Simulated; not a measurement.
Q: Name a neutral molecule of C, In, N and H with HOMO energy (B3LYP/def2-TZVPP) between -5.90 and -5.60 eV and LUMO energy (PBE/def2-TZVPP) between -1.55 and -1.25 eV (PBE0-D4/def2-TZVP geometry).

A: `C[NH][In]([NH]C)[NH]C` (-5.77 eV, -1.45 eV). Other molecules can fit too; these were computed, each in one conformer that needn't be the lowest.

B3LYP here is the variant with VWN-RPA as its local correlation; programs differ in this.

Wall-clock time of a run on this molecule: PBE0-D4/def2-TZVP relaxation, 21 s. It ran on one NVIDIA H100 GPU, with 2 threads of AMD EPYC 7R13. Shared host and GPU; development build.
